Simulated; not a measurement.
Species: the astatine ion At+. Configuration: [Hg] 6p4.

All-electron calculation, non-relativistic Kohn-Sham, r2SCAN, spin-unpolarised, spherical densities, point nucleus; meta-GGA in the generalised Kohn-Sham scheme; relativity is left out, which matters for an element this heavy. Program: a radial shooting solver on a logarithmic mesh with Libxc functionals.

Energy parts (eV):
total: -578811.09
kinetic: 578683.26
electron-nucleus: -1375261.71
Hartree: 228228.55
exchange-correlation: -10461.19

Orbitals (lengths in bohr, moments of r in powers of bohr; r(max) is where P^2 peaks):
| orbital | occ. | eigenvalue (eV) | r(max) |
|---|---|---|---|
| 1s | 2 | -85256.35 | 0.01182 |
| 2s | 2 | -14532.66 | 0.06406 |
| 2p | 6 | -14009.89 | 0.04966 |
| 3s | 2 | -3542.812 | 0.1740 |
| 3p | 6 | -3292.463 | 0.1634 |
| 3d | 10 | -2825.838 | 0.1281 |
| 4s | 2 | -833.6195 | 0.3839 |
| 4p | 6 | -721.0864 | 0.3819 |
| 4d | 10 | -513.1289 | 0.3719 |
| 4f | 14 | -230.2278 | 0.3245 |
| 5s | 2 | -160.9790 | 0.8213 |
| 5p | 6 | -121.1691 | 0.8569 |
| 5d | 10 | -54.5428 | 0.9586 |
| 6s | 2 | -23.6772 | 1.928 |
| 6p | 4 | -14.6889 | 2.195 |

The highest occupied level is 6p at -14.689 eV. The electron density at the nucleus is 4.419e+05 e/bohr^3. For comparison, the ionisation energy in NIST's Atomic Spectra Database is 17.88 eV (semi-empirical). In exact Kohn-Sham theory the highest level is minus the ionisation energy, but local and semilocal functionals leave it too shallow, through self-interaction and a potential that decays too fast; potentials with the right tail come closer. Virial ratio -V/T = 2.00022. Summed over all electrons, <r^2> = 67.87 bohr^2, which gives a Langevin (diamagnetic) susceptibility term of -53.8 x 10^-6 cm^3/mol.

Beside tabulated values, note that spin-unpolarised runs miss the spin-polarisation part of the exchange energy of open shells.

Timing: the run behind this took 0.1 s on one thread (processor not recorded).
